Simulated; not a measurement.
All-electron atom: Ir8+ in [Xe] 4f14 5d1 (the NIST ground configuration).

All-electron calculation, scalar-relativistic Kohn-Sham, SCAN, spin-polarised, spherical densities, finite nucleus; open shells are filled with parallel spins first (spin-orbit coupling, left out, can overturn this in heavy ions); meta-GGA in the generalised Kohn-Sham scheme; Fermi nuclear charge, rms radius 5.4032 fm. Program: a radial shooting solver on a logarithmic mesh with Libxc functionals.

Energy parts (eV):
part                       energy
total                  -484667.57
kinetic                 538693.76
electron-nucleus      -1194081.07
Hartree                 180062.25
exchange-correlation     -9342.51

Orbitals (lengths in bohr, moments of r in powers of bohr; <r^-3> diverges for s and p1/2):
orbital  occ.  eigenvalue (eV)      <r^2>      <r>  <r^-3>
1s up       1        -76318.70  0.0004196  0.01744       -
1s down     1        -76318.70  0.0004196  0.01744       -
2s up       1        -13480.27   0.006413  0.07358       -
2s down     1        -13480.19   0.006413  0.07358       -
2p up       3        -11724.91   0.005363  0.06623   23050
2p down     3        -11724.83   0.005363  0.06623   23050
3s up       1        -3258.324    0.04139   0.1902       -
3s down     1        -3258.299    0.04139   0.1902       -
3p up       3        -2741.952    0.04239   0.1912    5228
3p down     3        -2741.918    0.04239   0.1912    5228
3d up       5        -2172.396    0.03520   0.1734   656.9
3d down     5        -2172.326    0.03520   0.1734   656.8
4s up       1        -796.2637     0.2018   0.4230       -
4s down     1        -796.1263     0.2018   0.4230       -
4p up       3        -626.0639     0.2300   0.4499    1238
4p down     3        -625.9256     0.2299   0.4498    1238
4d up       5        -416.2159     0.2638   0.4777   135.5
4d down     5        -416.0390     0.2636   0.4775   135.6
5s up       1        -217.0180      1.015   0.9538       -
5s down     1        -216.1192      1.013   0.9527       -
4f up       7        -183.6180     0.3398   0.5288   25.27
4f down     7        -183.3470     0.3379   0.5277   25.34
5p up       3        -170.5557      1.280    1.070   223.0
5p down     3        -169.4549      1.273    1.067   224.6
5d up       1        -113.3822      1.900    1.299   19.11

The highest occupied level is 5d up at -113.38 eV. The electron density at the nucleus is 1.947e+06 e/bohr^3 (large components only). Summed over all electrons, <r^2> = 21.49 bohr^2, which gives a Langevin (diamagnetic) susceptibility term of -17 x 10^-6 cm^3/mol. Spin moment in Bohr magnetons: 1.

Empty levels of this run are not shown, since the potential may be unsettled where no density lies.

Timing: the calculation behind this took 0.35 s on one thread (processor not recorded).
